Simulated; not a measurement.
All-electron atom: Cs+ in [Kr] 4d10 5s1.75 5p6 6s0.25 (fractional occupations, a model configuration). All-electron calculation, Dirac Kohn-Sham, BLYP, spin-unpolarised, spherical densities, finite nucleus; Fermi nuclear charge, rms radius 4.8041 fm. Program: a radial shooting solver on a logarithmic mesh with Libxc functionals.

Normalised radial functions P(r) = r R(r) (large component), r in bohr:

| r | 4d5/2 | 5p3/2 | 5d5/2 |
|---|---|---|---|
| 0.0009116 | 0.0000 | 0.0003 | 0.0000 |
| 0.001245 | 0.0000 | 0.0005 | 0.0000 |
| 0.001688 | 0.0000 | 0.0009 | 0.0000 |
| 0.002306 | 0.0000 | 0.0017 | 0.0000 |
| 0.003125 | 0.0001 | 0.0030 | 0.0000 |
| 0.004269 | 0.0002 | 0.0054 | 0.0000 |
| 0.005786 | 0.0005 | 0.0094 | 0.0001 |
| 0.007905 | 0.0011 | 0.0163 | 0.0002 |
| 0.01071 | 0.0026 | 0.0274 | 0.0005 |
| 0.01464 | 0.0061 | 0.0452 | 0.0012 |
| 0.01984 | 0.0137 | 0.0707 | 0.0028 |
| 0.0271 | 0.0304 | 0.1056 | 0.0062 |
| 0.03673 | 0.0637 | 0.1437 | 0.0131 |
| 0.05017 | 0.1281 | 0.1734 | 0.0263 |
| 0.068 | 0.2348 | 0.1682 | 0.0481 |
| 0.0929 | 0.3939 | 0.0973 | 0.0805 |
| 0.1259 | 0.5667 | -0.0435 | 0.1152 |
| 0.172 | 0.6675 | -0.2053 | 0.1340 |
| 0.2331 | 0.5480 | -0.2543 | 0.1059 |
| 0.3185 | 0.1014 | -0.0824 | 0.0096 |
| 0.4316 | -0.5473 | 0.2284 | -0.1227 |
| 0.5896 | -1.0899 | 0.3981 | -0.2116 |
| 0.7991 | -1.1804 | 0.1777 | -0.1654 |
| 1.092 | -0.8494 | -0.3268 | 0.0245 |
| 1.48 | -0.4237 | -0.7210 | 0.2666 |
| 2.021 | -0.1358 | -0.7677 | 0.4646 |
| 2.739 | -0.0270 | -0.5273 | 0.5408 |
| 3.742 | -0.0027 | -0.2377 | 0.4937 |
| 5.072 | -0.0001 | -0.0689 | 0.3555 |
| 6.929 | 0.0000 | -0.0105 | 0.1869 |
| 9.391 | 0.0000 | -0.0008 | 0.0675 |
| 12.83 | 0.0000 | 0.0000 | 0.0136 |

4d5/2: eigenvalue -79.840 eV, 1 radial node at r = 0.335 bohr, <r> = 0.841 bohr, 90 % of the charge inside 1.27 bohr. 5p3/2: eigenvalue -19.039 eV, 3 radial nodes at r = 0.116, 0.347, 0.900 bohr, <r> = 2.08 bohr, 90 % of the charge inside 3.08 bohr. 5d5/2 (empty): eigenvalue -5.006 eV, 2 radial nodes at r = 0.326, 1.06 bohr, <r> = 3.71 bohr, 90 % of the charge inside 5.85 bohr.

Cost: the run behind this took 0.17 s (wall time) on one thread (processor not recorded).
